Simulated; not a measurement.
Reaction (substitution at a C–B bond): `N[B]([GeH3])CF` + `C#CO` → `C#COCF` + `N[BH][GeH3]`

Calculated with an electronic-structure code (gas phase, PBE0-D4/def2-TZVP geometries, no zero-point term in ΔE). CCSD(T)/CBS adds triple-zeta CCSD(T) − MP2 to the extrapolated MP2 energy (def2 sets, frozen cores). This one scheme is used for every species. DFT in def2-TZVPP. B3LYP here is the variant with VWN-RPA as its local correlation; programs differ in this. For Ge outer-core shells are correlated without core-valence functions, which leaves a few kJ/mol of doubt a bond. Scalar relativity is left out up to krypton. Each species was taken in one conformer, which may not be the lowest.

Problem. Is it downhill or uphill in electronic energy at CCSD(T)/CBS, and by how much? (Best estimate.)

Solution. The calculation gave: Uphill: ΔE = +51.0 kJ/mol.

Problem. What do these levels give: PBE-D4, ωB97M-V, B2PLYP, r2SCAN, B3LYP, HF/def2-TZVPP, MP2/def2-TZVPP, SCS-MP2/def2-TZVPP, CCSD(T)/def2-TZVPP, MP2/def2-QZVPP, MP2/CBS(def2), CCSD/CBS(def2)? (Best estimate.)

Solution. The program gave: PBE-D4 51.0, ωB97M-V 51.1, B2PLYP 45.3, r2SCAN 47.8, B3LYP 44.7, HF/def2-TZVPP 35.0, MP2/def2-TZVPP 48.6, SCS-MP2/def2-TZVPP 44.1, CCSD(T)/def2-TZVPP 46.5, MP2/def2-QZVPP 51.0, MP2/CBS(def2) 53.2, CCSD/CBS(def2) 51.4 kJ/mol.

Largest T1 diagnostic among the species: 0.013.

The D4 term adds +4.1 kJ/mol with B3LYP and +2.3 kJ/mol with PBE0; it sums over pairs of atoms, weighted by their polarisabilities, and B3LYP, whose exchange is more repulsive, gets the larger term. In def2-TZVPP, CCSD(T) changes the Hartree–Fock value by +11.4 kJ/mol (the triples alone add −0.4 kJ/mol) and MP2 changes it by +13.6 kJ/mol.

Wall times of runs on species here (5 to 12 atoms): PBE-D4/def2-TZVPP single point (4 runs), 0.5 to 3.2 s each; wB97M-V/def2-TZVPP single point (4 runs), 1.7 to 16 s each; MP2/def2-QZVPP single point (3 runs), 7.5 to 39 s each; CCSD(T)/def2-TZVPP single point (4 runs), 2.7 s to 7.4 min each. They ran on 2 to 4 threads of various AMD EPYC and Arm Neoverse processors. The hosts were shared, so the times are rough. The program was a development build.
